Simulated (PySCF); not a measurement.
**Field gradients at the hydrogen positions**

Species: CH11NSi3.
Geometry (PBE0-D3(BJ)/def2-SVP, Å), atoms numbered from 1 in this order:
```
atom  x, y, z in Å
N1     2.6912    0.3224   -0.8523
Si2    2.2321   -0.1309    0.7646
Si3   -0.0093   -0.8112    0.6562
C4    -1.0284    0.4757   -0.2879
Si5   -2.8665    0.0891   -0.4053
H6     3.6733    0.4715   -1.0601
H7     2.1269    1.0119   -1.3376
H8     2.3535    0.9489    1.8094
H9     3.1370   -1.2418    1.1936
H10   -0.5781   -0.9860    2.0320
H11   -0.1175   -2.1280   -0.0497
H12   -0.6218    0.5663   -1.3102
H13   -0.9073    1.4603    0.1964
H14   -3.5904    1.1457   -1.1803
H15   -3.4650    0.0139    0.9628
H16   -3.0791   -1.2239   -1.0881
```

Level: PBE0/pcSseg-1 (PySCF, non-relativistic); Q(2H) = 0.00286 b; rigid geometry, the same for H and D, with no vibrational averaging.

Question: Rank these positions by the coupling χzz of a deuteron there, largest first.
A. H13 (methylene hydrogen)
B. H9 (Si–H hydrogen)
C. H6 (N–H hydrogen)
D. H8 (Si–H hydrogen)

Answer: C (275 kHz), A (198 kHz), B (94 kHz), D (88 kHz).

Q: What are Vzz, η and χzz (234.96 MHz × Q × Vzz) at all hydrogens?

A: 
```tsv
atom	bonded to	bond length (Å)	Vzz (au)	η	χzz (kHz)
H6	N1	1.015	0.4092	0.17	275
H7	N1	1.015	0.4096	0.17	275
H8	Si2	1.507	0.1311	0.03	88
H9	Si2	1.496	0.1396	0.05	94
H10	Si3	1.499	0.1390	0.03	93
H11	Si3	1.498	0.1399	0.03	94
H12	C4	1.104	0.2957	0.01	199
H13	C4	1.104	0.2951	0.01	198
H14	Si5	1.497	0.1390	0.01	93
H15	Si5	1.495	0.1399	0.02	94
H16	Si5	1.495	0.1399	0.02	94
```

Q: Average by the element that carries the hydrogen.

A: on N: 275 kHz over 2 positions, mean bond length 1.015 Å; on Si: 93 kHz over 7 positions, mean bond length 1.498 Å; on C: 199 kHz over 2 positions, mean bond length 1.104 Å.

Q: How does χzz go with the bond length over the 7 Si–H bonds?

A: A straight-line fit has a slope of -4.8 kHz for each 0.01 Å, with a correlation coefficient of -0.96, over lengths from 1.495 to 1.507 Å. The longer bonds have the smaller couplings here.

The structure is a single PBE0-D3(BJ)/def2-SVP conformer in the gas phase; no vibrational or solvent corrections. With so small a basis the couplings can be 20 % off.

These values come from a run that also computed NMR shieldings. Hardware: Intel Xeon Platinum 8375C at 2.90 GHz, one thread, shared host. Cost: 20 s of wall time, 0.94 GiB resident at most.
